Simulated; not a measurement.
Reactions of C$_{2}$H$_{8}$OSSi (`CO[SiH](C)S`).

Calculated with an electronic-structure code (gas phase, PBE0-D4/def2-TZVP geometries, no zero-point term in ΔE). CBS: MP2 limit from def2 TZ/QZ plus the TZ coupled-cluster correction, frozen cores. This one scheme is used for every species. DFT in def2-TZVPP. Elements past krypton have def2 core potentials. For Br, Ge, In, Sn outer-core shells are correlated without core-valence functions, which leaves a few kJ/mol of doubt a bond. Scalar relativity is left out up to krypton. Each species was taken in one conformer, which may not be the lowest.

| reaction | PBE-D4 (kcal/mol) | MP2/CBS(def2) (kcal/mol) | r2SCAN-D4 (kcal/mol) | CCSD(T)/CBS(def2) (kcal/mol) |
| --- | --- | --- | --- | --- |
| `CO[SiH](C)S` + `FC[NH][SnH3]` → `CO[SiH](F)S` + `CC[NH][SnH3]` | -29.1 | -36.2 | -31.6 | -34.8 |
| `CO[SiH](C)S` + `FC(F)N[SiH3]` → `C[SiH](S)N[SiH3]` + `COC(F)F` | 5.8 | 6.4 | 6.0 | 6.1 |
| `CO[SiH](C)S` + `C#CC(=C)O` → `C#C[SiH](C)OC` + `C=C(O)S` | 14.7 | 13.3 | 14.4 | 12.8 |
| `CO[SiH](C)S` + `N#[C][GeH2][C]#N` → `C[SiH](S)C#N` + `C[O][GeH2][C]#N` | 10.9 | 12.2 | 11.5 | 12.1 |
| `CO[SiH](C)S` + `[OH][Al]([F])[Cl]` → `CO[SiH](C)O` + `[F][Al]([SH])[Cl]` | -3.7 | -3.7 | -4.5 | -4.4 |
| `CO[SiH](C)S` + `O[SiH3]` → `C[SiH](S)O[SiH3]` + CH₃OH | -3.5 | -4.0 | -3.8 | -4.2 |
| `CO[SiH](C)S` + NH₃ → `C[SiH](N)S` + CH₃OH | 11.7 | 12.4 | 12.6 | 12.4 |
| `CO[SiH](C)S` + H–F → `CO[SiH](C)F` + H₂S | -18.2 | -19.3 | -21.6 | -20.8 |
| `CO[SiH](C)S` + `[CH3][In]([SH])[Br]` → `CO[SiH](C)C` + `[SH][In]([SH])[Br]` | -5.7 | -5.6 | -6.5 | -6.3 |
| `CO[SiH](C)S` + `[SiH3][O][GeH3]` → `CO[SiH2]S` + `C[SiH2][O][GeH3]` | 2.2 | 2.3 | 2.1 | 2.1 |

Largest T1 diagnostic: 0.014, for `N#[C][GeH2][C]#N`.

Wall times of runs on species here (2 to 15 atoms): PBE-D4/def2-TZVPP single point (30 runs), 0.2 to 15 s each on 2 to 4 threads, plus one NVIDIA H100 GPU for 4 of the runs; PBE0-D4/def2-TZVP vibrational analysis (22 runs), 1.2 s to 5 min each on 2 to 4 threads, plus one NVIDIA H100 GPU for 3 of the runs. They ran on various AMD EPYC, Arm Neoverse and Intel Xeon processors (where recorded). Some hosts and some GPUs were shared with other jobs. The program was a development build.
